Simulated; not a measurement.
Reactions of CH6BClSi, SMILES `CB[SiH2]Cl`.

Program: an electronic-structure code. Geometries: PBE0-D4/def2-TZVP. ΔE: electronic, gas phase. CCSD(T)/CBS adds triple-zeta CCSD(T) − MP2 to the extrapolated MP2 energy (def2 sets, frozen cores). This one scheme is used for every species. Functionals use def2-TZVPP. Triplets are unrestricted, without spin–orbit coupling. For Se outer-core shells are correlated without core-valence functions, which leaves a few kJ/mol of doubt a bond. Scalar relativity is left out up to krypton. Each species was taken in one conformer, which may not be the lowest.

```tsv
reaction	CCSD/CBS(def2) (kcal/mol)	r2SCAN-D4 (kcal/mol)	CCSD(T)/CBS(def2) (kcal/mol)
`CB[SiH2]Cl` + `C[SiH2]C#N` → `N#C[SiH2]Cl` + `CB[SiH2]C`	4.5	4.5	4.3
`CB[SiH2]Cl` + `[SiH3]Cl` → `CB[SiH2][SiH2]Cl` + HCl	20.6	18.5	19.6
`CB[SiH2]Cl` + `C[S][Al]([Cl])[Cl]` → `CB[SiH2]SC` + `[Cl][Al]([Cl])[Cl]`	-3.1	-3.2	-3.2
`CB[SiH2]Cl` + `NC[SiH3]` → `CBNC[SiH3]` + `[SiH3]Cl`	-40.1	-40.3	-40.5
`CB[SiH2]Cl` + PH₃ → `P[SiH2]Cl` + `BC`	-8.8	-8.8	-9.0
`CB[SiH2]Cl` + `F[SiH](F)[SeH]` → `Cl[SiH2][SeH]` + `CB[SiH](F)F`	2.2	3.2	2.4
`CB[SiH2]Cl` + NH₃ → `NB[SiH2]Cl` + CH₄	-34.9	-36.0	-35.4
`CB[SiH2]Cl` → `BC([SiH3])Cl`	34.1	34.4	33.3
`CB[SiH2]Cl` → `B[SiH2]Cl` + `[CH2]` (triplet)	113.6	112.6	116.5
`CB[SiH2]Cl` + CH₃SH → `CB[SiH2]SC` + HCl	8.6	7.9	7.8
```

Largest T1 diagnostic: 0.013, for PH₃.

Wall times of runs on species here (2 to 15 atoms): PBE0-D4/def2-TZVPP single point (25 runs), 0.2 to 17 s each; PBE0-D4/def2-TZVP vibrational analysis (21 runs), 1.5 s to 4.4 min each. They ran on 2 to 4 threads of various AMD EPYC, Arm Neoverse and Intel Xeon processors (where recorded). Some hosts were shared with other jobs. The program was a development build.
